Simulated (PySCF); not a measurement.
**`C#C[C@@H](SC)[S@@](C)=O`, C$_{5}$H$_{8}$OS$_{2}$**

Molfile (atoms numbered from 1):
```
C5H8OS2
     RDKit          3D

 16 15  0  0  0  0  0  0  0  0999 V2000
    0.3645   -0.1360    2.4241 C   0  0  0  0  0  0  0  0  0  0  0  0
    0.1700    0.4724    1.4088 C   0  0  0  0  0  0  0  0  0  0  0  0
    0.0051    1.1303    0.1535 C   0  0  1  0  0  0  0  0  0  0  0  0
    1.5839    1.7452   -0.5235 S   0  0  0  0  0  0  0  0  0  0  0  0
    2.4439    0.1655   -0.7447 C   0  0  0  0  0  0  0  0  0  0  0  0
   -0.7740   -0.0857   -1.0905 S   0  0  0  0  0  4  0  0  0  0  0  0
   -2.4083   -0.0952   -0.2372 C   0  0  0  0  0  0  0  0  0  0  0  0
   -0.9611    0.6721   -2.3197 O   0  0  0  0  0  0  0  0  0  0  0  0
    0.5113   -0.6315    3.3370 H   0  0  0  0  0  0  0  0  0  0  0  0
   -0.6469    2.0016    0.2132 H   0  0  0  0  0  0  0  0  0  0  0  0
    3.4662    0.4064   -1.0170 H   0  0  0  0  0  0  0  0  0  0  0  0
    1.9669   -0.3949   -1.5445 H   0  0  0  0  0  0  0  0  0  0  0  0
    2.4230   -0.3893    0.1893 H   0  0  0  0  0  0  0  0  0  0  0  0
   -2.8394    0.8994   -0.2704 H   0  0  0  0  0  0  0  0  0  0  0  0
   -2.2643   -0.4282    0.7842 H   0  0  0  0  0  0  0  0  0  0  0  0
   -3.0484   -0.7881   -0.7739 H   0  0  0  0  0  0  0  0  0  0  0  0
  1  2  3  0
  2  3  1  0
  3  4  1  0
  4  5  1  0
  3  6  1  0
  6  7  1  1
  6  8  2  0
  1  9  1  0
  3 10  1  1
  5 11  1  0
  5 12  1  0
  5 13  1  0
  7 14  1  0
  7 15  1  0
  7 16  1  0
M  END
```

Level of theory: TDDFT wB97X-D/def2-SVPD circular dichroism and optical rotation, one conformer, gas phase in PySCF 2.14.0. Geometry: GFN2-xTB.

The molecule is flexible and this is one conformer; a measurement averages over conformers.

Question: Assign R or S to each stereocentre.

Answer: C3 S, S6 R.

Question: List the lowest 16 singlet excitations with oscillator and rotatory strengths.

Answer: Rotatory strengths R in 10⁻⁴⁰ esu² cm², velocity form and length form (origin at the centre of mass); f in length form.
```tsv
state	E (eV)	λ (nm)	f	R (velocity)	R (length)	main
1	5.19	239	0.003	-8.8	-8.5	HOMO→LUMO+1 0.48, HOMO→LUMO 0.29
2	5.55	223	0.085	-11.7	-11.2	HOMO→LUMO 0.45, HOMO→LUMO+1 0.23
3	5.92	209	0.004	+22.1	+20.8	HOMO−1→LUMO+1 0.45, HOMO→LUMO 0.16
4	6.02	206	0.008	+22.7	+26.9	HOMO−1→LUMO 0.46
5	6.15	201	0.006	+10.2	+9.6	HOMO→LUMO+2 0.71
6	6.22	199	0.010	+14.2	+14.0	HOMO−2→LUMO+1 0.23, HOMO−1→LUMO+2 0.20
7	6.46	192	0.013	-11.5	-11.5	HOMO−3→LUMO 0.61
8	6.52	190	0.057	-53.5	-52.7	HOMO−2→LUMO 0.35, HOMO−3→LUMO+1 0.11
9	6.69	185	0.005	+5.8	+4.4	HOMO→LUMO+4 0.47, HOMO−2→LUMO 0.12
10	6.83	181	0.047	-0.9	-0.8	HOMO−2→LUMO+1 0.27, HOMO−2→LUMO+2 0.10
11	6.96	178	0.008	+11.5	+10.1	HOMO−1→LUMO+4 0.17, HOMO→LUMO+6 0.12
12	7.03	176	0.011	-32.9	-32.9	HOMO→LUMO+5 0.21, HOMO−1→LUMO+4 0.11
13	7.09	175	0.005	+3.7	+1.9	HOMO→LUMO+3 0.19, HOMO−1→LUMO+2 0.15
14	7.19	172	0.023	+16.8	+18.2	HOMO−1→LUMO+2 0.27, HOMO→LUMO+5 0.17
15	7.32	169	0.025	+19.9	+18.1	HOMO−1→LUMO+5 0.32, HOMO→LUMO+8 0.08
16	7.40	168	0.098	-39.4	-39.6	HOMO→LUMO+3 0.17, HOMO−2→LUMO 0.14
```

Among the states computed, the strongest CD band (largest |R|) is state 8. The largest dissymmetry factor in size, g = 4R/(D+G), with D and G the electric and magnetic dipole strengths, is +0.038 for state 4 (velocity form, f = 0.006), among bands with |R| over 0.5. The mirror image has the same energies and oscillator strengths and all R with the opposite sign.

Timing: the PySCF run behind this (16 atoms in its input) took 3.8 min (wall time) on one thread of Arm Neoverse N1, with a peak memory of 1.1 GiB. The host was shared with other jobs, which can slow a run.
